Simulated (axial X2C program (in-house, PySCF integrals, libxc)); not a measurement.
## What spin–orbit coupling does to NoSi

Calculated with an in-house relativistic program for diatomic molecules. Spin-free means the one-electron spin-free X2C Hamiltonian; two-component (2c) means X2C with spin–orbit coupling and atomic mean-field two-electron Coulomb and Gaunt terms, so the difference of the two also holds small scalar two-electron terms. Basis: No dyall-cv3z [15s17p12d8f4g], Si dyall-v3z [8s7p2d1f] (cores contracted in-house); Gaussian nuclei, density fitting, unrestricted open shells. Masses: No 259.101 u, Si 27.977 u.

Spin-free state: M_S = 1, Λ = 0 (beyond evenly filled blocks: π+α, π-α); fragments No + Si.

| level | Re (Å) | ωe (cm⁻¹) | De (eV) | μ (D) |
| --- | --- | --- | --- | --- |
| PBE0 | 2.843 | 203.9 | 1.199 | -4.71 |
| HF | 2.999 | 190.5 | 0.727 | -5.41 |
| CCSD | 2.903 | 197.8 | 0.784 | n/a |
| CCSD(T) | 2.884 | 200.6 | n/a | n/a |
| PW91 | 2.820 | 207.0 | 1.335 | -4.39 |
| BP86 | 2.826 | 204.0 | 1.239 | -4.26 |
| B3LYP | 2.881 | 187.6 | 0.923 | -4.32 |

Correlated methods: 28 electrons correlated (number of frozen shells: No 5 s, 4 p, 3 d, 1 f; Si 2 s, 1 p), 318 virtual spin orbitals or spinors in MP2, 140 natural virtuals in coupled cluster.

Dipoles are positive if Si is the positive end.

Two-component determinant lowest at the distance of the search:

Ω = 1 (⟨Sz⟩ = 0.99, ⟨Lz⟩ = 0.01 at HF); fragments No + Si.

| level | Re (Å) | ωe (cm⁻¹) | De (eV) | μ (D) |
| --- | --- | --- | --- | --- |
| PBE0 | 2.818 | 208.3 | 1.230 | -4.59 |
| HF | 2.981 | 191.6 | 0.732 | -5.20 |
| CCSD | 2.880 | 201.2 | 0.813 | n/a |
| CCSD(T) | 2.860 | 204.5 | n/a | n/a |
| PW91 | 2.794 | 211.8 | 1.374 | -4.26 |
| BP86 | 2.800 | 208.8 | 1.279 | -4.13 |
| B3LYP | 2.855 | 192.0 | 0.951 | -4.21 |

Task: From the two tables, how do the constants change at the CCSD(T) level (2c against spin-free)?

Result: At the CCSD(T) level Re falls by 0.024 Å and ωe rises by 3.9 cm⁻¹.

Occupations by symmetry block were frozen at the best pattern of an incomplete PBE0 search. Dissociation energies refer to the lowest single-determinant-based atoms at the same level and basis. De is not given where an atomic determinant may have missed its ground term or J level, or where the truncated virtual space spoils (T). Density functionals use the spin component along the axis (collinear). Coupled cluster ran in a truncated set of natural virtual spinors; the MP2 energy of the rest was added. (T) has no such correction and the atoms are truncated less, which lowers De at CCSD(T) by a hundredth of an eV or more. In 2c an atomic determinant is not the ground J level, so De misses part of the atomic spin–orbit lowering. This holds for PBE0, CCSD, PW91, BP86, B3LYP. PBE0 can misorder states that lie within some tenths of an eV, so this need not be the ground state of the molecule. The nearest other spin-free determinant of the search, M_S = 0, Λ = 2, lies 0.81 eV up at the distance of the search. Without a current term, density functionals place determinants with orbital angular momentum somewhat too high. With several unpaired electrons one determinant need not be a pure state. Open-shell Ω = 0 determinants with evenly filled partner blocks cannot be reached by this program, so the Ω shown need not be the lowest component. This is the Ω = 1 component of a π² triplet; the 0⁺ component is not one determinant and can lie lowest. The determinant is spin-polarised beyond a pure state at some levels (its spin-free form has ⟨S²⟩ too high), which makes Re and μ there less reliable.

Cost: 12 timed runs behind this (inputs of 2 atoms) needed 4.2 s to 17 min of wall time each (median 7.3 s), on 2 threads of Intel Xeon Platinum 8488C (Sapphire Rapids). The hosts were shared with other jobs, which can slow a run.
